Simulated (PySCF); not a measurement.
Isomers of C3H10N2O2Si2, mass 162.028 u with the commonest isotopes. Theory: PBE0/pcSseg-1 in PySCF (dipole) on a GFN2-xTB geometry, gas phase. One conformer each, none proved a minimum here; rigid rotors.

Question: Order these by out-of-plane moment Σ m c² = (Ia + Ib − Ic)/2, smallest first.
A. `[NH2:1][Si@@H:2]1[CH2:3][O:4][C@@H:5]([CH:6]=[O:7])[SiH2:8][NH:9]1` with H–N1–Si2–C3 42° and -175°, O4–C5–C6–O7 -167°, N1–Si2–C3–O4 -157°, Si2–C3–O4–C5 72°, C3–O4–C5–C6 165°, O4–C5–Si8–N9 46°
B. `[CH2:1]=[N:2][SiH2:3][Si@H:4]([O:5][CH3:6])[C:7]([NH2:8])=[O:9]` with C1–N2–Si3–Si4 -113°, N2–Si3–Si4–O5 -49°, Si3–Si4–O5–C6 55°, Si3–Si4–C7–N8 117°, Si4–C7–N8–H 4° and 179°
C. `[CH3:1][O:2][C@@H:3]([C:4]#[N:5])[Si@H:6]([NH2:7])[O:8][SiH3:9]` with C1–O2–C3–C4 66°, O2–C3–Si6–N7 -57°, C3–Si6–N7–H 41° and -177°, C3–Si6–O8–Si9 80°

Answer: B (35.79 u·Å²), A (38.02 u·Å²), C (67.65 u·Å²).

Question: Order these by radius of gyration √(Σ m r²/M), smallest first.
A. `[CH3:1][O:2][C@@H:3]([C:4]#[N:5])[Si@H:6]([NH2:7])[O:8][SiH3:9]` with C1–O2–C3–C4 66°, O2–C3–Si6–N7 -57°, C3–Si6–N7–H 41° and -177°, C3–Si6–O8–Si9 80°
B. `[NH2:1][Si@@H:2]1[CH2:3][O:4][C@@H:5]([CH:6]=[O:7])[SiH2:8][NH:9]1` with H–N1–Si2–C3 42° and -175°, O4–C5–C6–O7 -167°, N1–Si2–C3–O4 -157°, Si2–C3–O4–C5 72°, C3–O4–C5–C6 165°, O4–C5–Si8–N9 46°
C. `[CH2:1]=[N:2][SiH2:3][Si@H:4]([O:5][CH3:6])[C:7]([NH2:8])=[O:9]` with C1–N2–Si3–Si4 -113°, N2–Si3–Si4–O5 -49°, Si3–Si4–O5–C6 55°, Si3–Si4–C7–N8 117°, Si4–C7–N8–H 4° and 179°

Answer: B (2.309 Å), A (2.373 Å), C (2.410 Å).

Question: Order these by dipole moment, largest first.
A. `[NH2:1][Si@@H:2]1[CH2:3][O:4][C@@H:5]([CH:6]=[O:7])[SiH2:8][NH:9]1` with H–N1–Si2–C3 42° and -175°, O4–C5–C6–O7 -167°, N1–Si2–C3–O4 -157°, Si2–C3–O4–C5 72°, C3–O4–C5–C6 165°, O4–C5–Si8–N9 46°
B. `[CH2:1]=[N:2][SiH2:3][Si@H:4]([O:5][CH3:6])[C:7]([NH2:8])=[O:9]` with C1–N2–Si3–Si4 -113°, N2–Si3–Si4–O5 -49°, Si3–Si4–O5–C6 55°, Si3–Si4–C7–N8 117°, Si4–C7–N8–H 4° and 179°
C. `[CH3:1][O:2][C@@H:3]([C:4]#[N:5])[Si@H:6]([NH2:7])[O:8][SiH3:9]` with C1–O2–C3–C4 66°, O2–C3–Si6–N7 -57°, C3–Si6–N7–H 41° and -177°, C3–Si6–O8–Si9 80°

Answer: A (4.30 D), B (3.83 D), C (2.93 D).

| SMILES | point group | Ia (u·Å²) | Ib (u·Å²) | Ic (u·Å²) | κ | μa (D) | μb (D) | μc (D) |
| --- | --- | --- | --- | --- | --- | --- | --- | --- |
| N[Si@@H]1CO[C@@H](C=O)[SiH2]N1 | C1 | 206.61 | 695.32 | 825.89 | -0.87 | 4.14 | 0.93 | 0.71 |
| C=N[SiH2][Si@H](OC)C(N)=O | C1 | 280.02 | 697.20 | 905.64 | -0.73 | 2.40 | 2.97 | 0.23 |
| CO[C@@H](C#N)[Si@H](N)O[SiH3] | C1 | 264.14 | 716.22 | 845.07 | -0.84 | 0.77 | 2.65 | 0.97 |

Timing: 3 timed runs behind this (PBE0/pcSseg-1 NMR shielding; inputs of 19 atoms) needed 68 s to 1.9 min of wall time each, on one thread of Arm Neoverse N1 or Arm Neoverse V1. The hosts were shared with other jobs.
